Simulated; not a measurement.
Reactions of `[F][InH][GeH3]`.

Program: an electronic-structure code. Geometries: PBE0-D4/def2-TZVP. ΔE: electronic, gas phase. CBS: MP2 limit from def2 TZ/QZ plus the TZ coupled-cluster correction, frozen cores. This one scheme is used for every species. No spin–orbit coupling; open shells (•) take unrestricted orbitals. def2 core potentials past Kr. For Ge, In outer-core shells are correlated without core-valence functions, which leaves a few kJ/mol of doubt a bond. Scalar relativity is left out up to krypton. One conformer a species, not always the lowest.

(1) Order these by ΔE at CCSD(T)/CBS, lowest first. (Best estimate.)
A. `[F][InH][GeH3]` + `N#CO` → `N#C[O][InH][F]` + GeH₄
B. `[F][InH][GeH3]` + H₂S → `[F][InH][SH]` + GeH₄
C. `[F][InH][GeH3]` → `[F][InH2]` + `[GeH2]`
D. `[F][InH][GeH3]` + CH₃NH₂ → `C[NH][InH][F]` + GeH₄
E. `[F][InH][GeH3]` + `CN[SiH2]F` → `C[N]([GeH3])[SiH2]F` + `[F][InH2]`
F. `[F][InH][GeH3]` → `[GeH3]`• + `[F][InH]`•
G. `[F][InH][GeH3]` + HCl → `[Cl][InH][GeH3]` + H–F

Largest T1 diagnostic: 0.021, for `[F][InH]`•.

Results:

(1) G (-0.60 eV), B (-0.38 eV), A (-0.10 eV), D (+0.39 eV), E (+0.51 eV), C (+2.37 eV), F (+2.83 eV).

Wall-clock times of runs on species here: PBE0-D4/def2-TZVP vibrational analysis (17 runs), 1.2 s to 3.2 min each. They ran on 2 to 4 threads of AMD EPYC 7R13 or Arm Neoverse V1 (where recorded), plus one NVIDIA H100 GPU for one of the runs. Some shared hosts and GPUs; development build.
